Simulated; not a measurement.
The numbers below are computed, except where a source is named.
Task: Ionisation of the francium ion Fr+, [Rn], to Fr2+, [Hg] 6p5, under several functionals. Scalar-relativistic Kohn-Sham, spin-unpolarised, spherical densities, finite nucleus; a radial shooting solver on a logarithmic mesh with Libxc functionals. Known Delta-SCF values: SCAN 22.463 eV; exchange-only r2SCAN 21.474 eV. What does PBEsol give, and what is its highest occupied eigenvalue?

Result: 22.091 eV by Delta-SCF; the 6p eigenvalue is -17.451 eV. NIST: 22 eV (semi-empirical).

Beside tabulated values, note that spin-unpolarised runs miss the spin-polarisation part of the exchange energy of open shells, and scalar-relativistic runs lack spin-orbit coupling.

Time and hardware: 20 timed runs behind this needed 0.12 to 0.15 s of wall time each (median 0.14 s), on one thread (processor not recorded).
